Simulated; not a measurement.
Neutral radon, 86 electrons, occupied as [Rn]. Calculated with a radial shooting solver on a logarithmic mesh with Libxc functionals: Dirac Kohn-Sham, exchange-only PBE, spin-unpolarised, spherical densities, finite nucleus; Fermi nuclear charge, rms radius 5.6915 fm.

Unscreened Slater integrals over Kohn-Sham orbitals (hartree). Large and small components are both included.

integral,value
"F0(6p3/2,6p3/2)",0.34255
"F2(6p3/2,6p3/2)",0.18139
"F0(6p3/2,6p1/2)",0.36815
"G2(6p3/2,6p1/2)",0.18703
"F0(6p3/2,6s1/2)",0.39271
"G1(6p3/2,6s1/2)",0.22097
"F0(6p3/2,5d5/2)",0.43169
"F2(6p3/2,5d5/2)",0.12558
"G1(6p3/2,5d5/2)",0.039441
"G3(6p3/2,5d5/2)",0.035499
"F0(6p1/2,6p1/2)",0.40169
"F0(6p1/2,6s1/2)",0.43561
"G1(6p1/2,6s1/2)",0.28894
"F0(6p1/2,5d5/2)",0.49435
"G3(6p1/2,5d5/2)",0.059628
"F0(6s1/2,6s1/2)",0.48143
"F0(6s1/2,5d5/2)",0.57116
"G2(6s1/2,5d5/2)",0.11108
"F0(5d5/2,5d5/2)",0.82374
"F2(5d5/2,5d5/2)",0.43415
"F4(5d5/2,5d5/2)",0.29267

Cost: the run behind this took 0.16 s (wall time) on one thread (processor not recorded).
